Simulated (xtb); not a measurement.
Cl3Fe, multiplicity 8, at a pyramidal GFN2-xTB geometry of the parent state (the true FeCl3 monomer is planar in its ground state and so has no dipole moment) (another spin typed on purpose, not shown lowest).

xtb was given this input:
```
$ xtb mol.xyz --gfn 1 --chrg 0 --uhf 7 --json

# file mol.xyz
4

Fe    -0.09061902    -0.36016981    -0.20402693
Cl     1.97242024    -0.04348847    -0.35061360
Cl    -0.67696321    -0.59021958     1.79126336
Cl    -1.15686324     1.18455599    -1.12860857
```

Give the total energy at the level xtb 6.7.1 with GFN1-xTB.

-15.4340 Eh

What is the computed dipole moment (GFN1-xTB)?

2.63 D

What are the computed Mulliken charges in atom order (GFN1-xTB)?

Fe1 -0.09, Cl2 0.03, Cl3 0.03, Cl4 0.03
